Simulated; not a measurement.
A set of 12 reactions (substitution), with CCSD(T)/CBS values in kJ/mol:

| reaction | ΔE |
| --- | --- |
| `[CH3][In]([Br])[Br]` + `[OH][Cd][SH]` → `C[S][Cd][OH]` + `[Br][InH][Br]` | 65.6 |
| `CCCCC(C)(C)C` + CH₃SH → `CCCCSC` + `CC(C)C` | 6.0 |
| `NC[SiH2][NH][AlH2]` + `[OH][GeH3]` → `NC[O][GeH3]` + `[AlH2][NH][SiH3]` | 42.8 |
| `C=CBC=C` + `[NH2][GaH2]` → `C=C[NH][GaH2]` + `BC=C` | 63.1 |
| `C[SiH2]OC(F)F` + CH₃OH → `COC(F)F` + `C[SiH2]O` | -9.5 |
| `C=CB(C)Cl` + H₂Se → `C[SeH]` + `C=CBCl` | 55.0 |
| `CO[Si](C)(O)F` + `[OH][In]([Cl])[Cl]` → `C[O][In]([Cl])[Cl]` + `CO[SiH](O)F` | 115.4 |
| `BNC(C)O` + H–F → `CC(O)F` + `BN` | 5.0 |
| `CC(F)(CF)C(F)F` + `OC(F)CF` → `FCC(F)OC(F)F` + `CC(F)CF` | 17.8 |
| `CC(C)OBS` + `N[SiH](F)S` → `CS[SiH](N)F` + `CCOBS` | 31.3 |
| `C=C(O)OC` + `FCS` → `C=C(O)SCF` + CH₃OH | 1.7 |
| `N[SiH](C=O)CO` + `[OH][SnH3]` → `OC[O][SnH3]` + `N[SiH2]C=O` | 37.7 |

Calculated with an electronic-structure code (gas phase, PBE0-D4/def2-TZVP geometries, no zero-point term in ΔE). CBS: MP2 limit from def2 TZ/QZ plus the TZ coupled-cluster correction, frozen cores. This one scheme is used for every species. Functionals use def2-TZVPP. B3LYP here is the variant with VWN-RPA as its local correlation; programs differ in this. Elements past krypton have def2 core potentials. For Br, Cd, Ga, Ge, In, Se, Sn outer-core shells are correlated without core-valence functions, which leaves a few kJ/mol of doubt a bond. Scalar relativity is left out up to krypton. Each species was taken in one conformer, which may not be the lowest.

Task: Give the mean, mean absolute and largest difference (level minus CCSD(T)/CBS, kJ/mol) for: PBE0-D4, B3LYP-D4, ωB97X-V, ωB97M-V, PBE, r2SCAN, B3LYP, HF/def2-TZVPP, SCS-MP2/def2-TZVPP, CCSD/def2-TZVPP, CCSD(T)/def2-TZVPP, HF/def2-QZVPP, HF/CBS(def2), MP2/CBS(def2). (An estimate is asked.)

Result: The calculation gave: 
```json
{"level": "PBE0-D4", "mean": "-3.0", "mean absolute": "4.5", "largest": "-8.8"}
{"level": "B3LYP-D4", "mean": "-5.0", "mean absolute": "6.1", "largest": "-13.9"}
{"level": "ωB97X-V", "mean": "-3.5", "mean absolute": "5.3", "largest": "-15.1"}
{"level": "ωB97M-V", "mean": "-1.3", "mean absolute": "3.4", "largest": "-13.5"}
{"level": "PBE", "mean": "-6.6", "mean absolute": "7.0", "largest": "-17.2"}
{"level": "r2SCAN", "mean": "-4.1", "mean absolute": "5.9", "largest": "-18.6"}
{"level": "B3LYP", "mean": "-7.4", "mean absolute": "9.0", "largest": "-23.4"}
{"level": "HF/def2-TZVPP", "mean": "-8.6", "mean absolute": "12.9", "largest": "-28.7"}
{"level": "SCS-MP2/def2-TZVPP", "mean": "-2.3", "mean absolute": "3.0", "largest": "-6.5"}
{"level": "CCSD/def2-TZVPP", "mean": "-1.0", "mean absolute": "3.5", "largest": "8.5"}
{"level": "CCSD(T)/def2-TZVPP", "mean": "-0.9", "mean absolute": "2.8", "largest": "-5.0"}
{"level": "HF/def2-QZVPP", "mean": "-8.6", "mean absolute": "13.0", "largest": "-28.2"}
{"level": "HF/CBS(def2)", "mean": "-8.6", "mean absolute": "13.1", "largest": "-28.1"}
{"level": "MP2/CBS(def2)", "mean": "1.7", "mean absolute": "3.0", "largest": "7.3"}
```

The largest T1 diagnostic in the set is 0.015, for `[OH][Cd][SH]` (customary mark 0.02).

CCSD(T)/CBS is a level of theory with its own doubt, and the functionals carry their triple-zeta basis error, so these figures describe this set and don't rank the functionals.

Wall times of runs on species here (2 to 26 atoms): PBE0-D4/def2-TZVPP single point (47 runs), 0.15 to 25 s each on 2 to 6 threads, plus one NVIDIA H100 GPU for 7 of the runs; wB97X-V/def2-TZVPP single point (47 runs), 0.4 to 33 s each on 2 to 6 threads, plus one NVIDIA H100 GPU for 7 of the runs; wB97M-V/def2-TZVPP single point (47 runs), 0.55 to 34 s each on 2 to 6 threads, plus one NVIDIA H100 GPU for 7 of the runs; MP2/def2-QZVPP single point (38 runs), 2.5 to 53 s each on 2 to 6 threads, plus one NVIDIA H100 GPU for 7 of the runs; PBE0-D4/def2-TZVP relaxation (47 runs), 0.76 s to 3.1 min each on 2 to 6 threads, plus one NVIDIA H100 GPU for 8 of the runs; PBE0-D4/def2-TZVP vibrational analysis (31 runs), 1.2 s to 3.9 min each on 2 to 4 threads, plus one NVIDIA H100 GPU for 2 of the runs. They ran on various AMD EPYC, Arm Neoverse and Intel Xeon processors (where recorded). Some hosts and some GPUs were shared, and the program was a development build.
